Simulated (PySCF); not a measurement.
All values below come from TPSSh-D3(BJ)/def2-TZVP // TPSS-D3(BJ)/def2-SVP (PySCF). Isolated molecules, 0 K electronic values unless said otherwise. One relaxed conformer stands for a flexible species; it need not be the lowest. 

Reference species: [Ti(N(CH3)2)3(H)] (neutral, multiplicity 1).

The coordination number is 7. The HOMO is -5.57 eV and the charge on the central atom (meta-Löwdin) is 1.01 e.

Changed species: [Ti(N(CH3)2)4] (0 of 4 N(CH3)2 replaced by H; the reference has 1 of 4 N(CH3)2 replaced by H).

Problem. What does the change do to the coordination number, HOMO and charge on the central atom (meta-Löwdin)?

Solution. the coordination number goes up by 1, to 8; the HOMO rises by 0.46 eV, to -5.11 eV; the charge on the central atom (meta-Löwdin) rises by 0.11 e, to 1.12 e.
